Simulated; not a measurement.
```yaml
crystal:
  periodic: [false, false, false]
  atoms:
    - {symbol: Ni, position_ang: [1.231324, -0.007147, 0.934178]}
    - {symbol: I, position_ang: [0.529517, 0.233455, 3.355343]}
    - {symbol: I, position_ang: [3.381140, -0.257251, -0.380046]}
    - {symbol: O, position_ang: [0.182093, 1.424650, 0.001311]}
    - {symbol: C, position_ang: [0.810850, 2.737745, 0.062120]}
    - {symbol: C, position_ang: [-0.348665, 3.720378, 0.094930]}
    - {symbol: C, position_ang: [-1.419999, 2.924737, 0.844648]}
    - {symbol: C, position_ang: [-1.245794, 1.537084, 0.257117]}
    - {symbol: H, position_ang: [1.477883, 2.827271, -0.807367]}
    - {symbol: H, position_ang: [1.413597, 2.781986, 0.986608]}
    - {symbol: H, position_ang: [-0.075968, 4.662228, 0.593525]}
    - {symbol: H, position_ang: [-0.685850, 3.959744, -0.927927]}
    - {symbol: H, position_ang: [-1.196822, 2.898950, 1.924292]}
    - {symbol: H, position_ang: [-2.438188, 3.317785, 0.705322]}
    - {symbol: H, position_ang: [-1.528004, 0.716441, 0.932406]}
    - {symbol: H, position_ang: [-1.767759, 1.423346, -0.709766]}
    - {symbol: O, position_ang: [0.040396, -1.422541, 0.159410]}
    - {symbol: C, position_ang: [0.245601, -2.739998, 0.746951]}
    - {symbol: C, position_ang: [-0.043420, -3.715927, -0.381948]}
    - {symbol: C, position_ang: [0.411251, -2.925019, -1.611100]}
    - {symbol: C, position_ang: [-0.086835, -1.529502, -1.286055]}
    - {symbol: H, position_ang: [-0.417896, -2.821555, 1.619845]}
    - {symbol: H, position_ang: [1.295699, -2.801119, 1.084041]}
    - {symbol: H, position_ang: [0.492915, -4.667472, -0.251914]}
    - {symbol: H, position_ang: [-1.122853, -3.936582, -0.439134]}
    - {symbol: H, position_ang: [1.511919, -2.917510, -1.679276]}
    - {symbol: H, position_ang: [0.003154, -3.309645, -2.557768]}
    - {symbol: H, position_ang: [0.505082, -0.717464, -1.732610]}
    - {symbol: H, position_ang: [-1.154361, -1.397068, -1.537116]}
basis:
  gaussian: {orbitals: def2-mTZVPP}
magnetization: {spin_polarized: true, initial_magnetization: 2}
hamiltonian: {xc: {name: B3LYP5}}
scf: {lower_state_search: light}
output: {forces: true}
```

```sh
$ dft run in.yaml --threads 2 --pin off --events-out ev --progress --plain --max-ram 32768MiB --backend cuda --devices 0, --max-vram 18GiB
```

Output, abridged:

```
Functional definition: B3LYP5
3628 factors; integrals over basis functions are off by at most 1.3e-3 eV
mean field evaluation 1: about -69844.5473 eV, gradient 1.2e2 eV
mean field evaluation 2: about -68888.0315 eV, gradient 3.8e2 eV
mean field evaluation 4: about -69851.6297 eV, gradient 1.1e2 eV
mean field evaluation 8: about -69888.3911 eV, gradient 2.3e1 eV
mean field evaluation 16: about -69889.9181 eV, gradient 5.1e-1 eV
mean field evaluation 32: about -69890.0225 eV, gradient 3.1e-2 eV
mean field evaluation 64: about -69890.0229 eV, gradient 5.8e-5 eV
mean field -69890.02290387 eV, -2568.4109685584 hartree, gradient 1.1e-6 eV, S^2 2.005297; 6 other end points of the search recorded, 0 dependent functions left out
reference -69890.02330279 eV, -2568.4109832182 hartree; 80, 78 occupied and 305, 307 virtual orbitals, 3628 factors
Total energy: -69890.02330279 eV, -2568.4109832182 hartree
Atom 0 at     1.231324    -0.007147     0.934178 Å, force     0.207540    -0.002224     0.156096 eV/Å
Atom 1 at     0.529517     0.233455     3.355343 Å, force    -0.067196     0.009143     0.389119 eV/Å
Atom 2 at     3.381140    -0.257251    -0.380046 Å, force     0.354276    -0.012673    -0.166869 eV/Å
Atom 3 at     0.182093     1.424650     0.001311 Å, force     0.024138    -0.016745    -0.216354 eV/Å
Atom 4 at     0.810850     2.737745     0.062120 Å, force     0.490139     0.265069     0.009681 eV/Å
Atom 5 at    -0.348665     3.720378     0.094930 Å, force     0.000528     0.460687    -0.150816 eV/Å
Atom 6 at    -1.419999     2.924737     0.844648 Å, force    -0.334498     0.146240     0.323405 eV/Å
Atom 7 at    -1.245794     1.537084     0.257117 Å, force    -0.448387    -0.292044    -0.007908 eV/Å
Atom 8 at     1.477883     2.827271    -0.807367 Å, force    -0.211856    -0.021583     0.252012 eV/Å
Atom 9 at     1.413597     2.781986     0.986608 Å, force    -0.193979     0.029855    -0.308304 eV/Å
Atom 10 at    -0.075968     4.662228     0.593525 Å, force    -0.068417    -0.256849    -0.125677 eV/Å
Atom 11 at    -0.685850     3.959744    -0.927927 Å, force     0.094702    -0.052765     0.276641 eV/Å
Atom 12 at    -1.196822     2.898950     1.924292 Å, force    -0.089643     0.024109    -0.303767 eV/Å
Atom 13 at    -2.438188     3.317785     0.705322 Å, force     0.273403    -0.107545     0.016343 eV/Å
Atom 14 at    -1.528004     0.716441     0.932406 Å, force     0.059603     0.307529    -0.217310 eV/Å
Atom 15 at    -1.767759     1.423346    -0.709766 Å, force     0.148276     0.036061     0.275926 eV/Å
Atom 16 at     0.040396    -1.422541     0.159410 Å, force    -0.196989     0.013504     0.081971 eV/Å
Atom 17 at     0.245601    -2.739998     0.746951 Å, force     0.141100    -0.271052     0.474136 eV/Å
Atom 18 at    -0.043420    -3.715927    -0.381948 Å, force    -0.162066    -0.452858     0.031822 eV/Å
Atom 19 at     0.411251    -2.925019    -1.611100 Å, force     0.230012    -0.151528    -0.407039 eV/Å
Atom 20 at    -0.086835    -1.529502    -1.286055 Å, force    -0.124074     0.299098    -0.429904 eV/Å
Atom 21 at    -0.417896    -2.821555     1.619845 Å, force     0.186244     0.020217    -0.270189 eV/Å
Atom 22 at     1.295699    -2.801119     1.084041 Å, force    -0.349263    -0.021505    -0.105429 eV/Å
Atom 23 at     0.492915    -4.667472    -0.251914 Å, force    -0.132354     0.261059    -0.031909 eV/Å
Atom 24 at    -1.122853    -3.936582    -0.439134 Å, force     0.290651     0.045279     0.019745 eV/Å
Atom 25 at     1.511919    -2.917510    -1.679276 Å, force    -0.316787    -0.017981    -0.007803 eV/Å
Atom 26 at     0.003154    -3.309645    -2.557768 Å, force     0.089356     0.106815     0.260767 eV/Å
Atom 27 at     0.505082    -0.717464    -1.732610 Å, force    -0.198683    -0.305721     0.111969 eV/Å
Atom 28 at    -1.154361    -1.397068    -1.537116 Å, force     0.304223    -0.041590     0.069646 eV/Å
Dipole moment:    -1.239114     0.006772    -0.943411 e Å
```

Hardware: 2 threads of AMD EPYC 7R13 on a shared host and a share (18 GiB) of an NVIDIA H100 80GB HBM3. Wall time 59 s, peak host memory 1.4 GiB.

In the def2 sets I takes a core potential; there is no spin–orbit coupling.
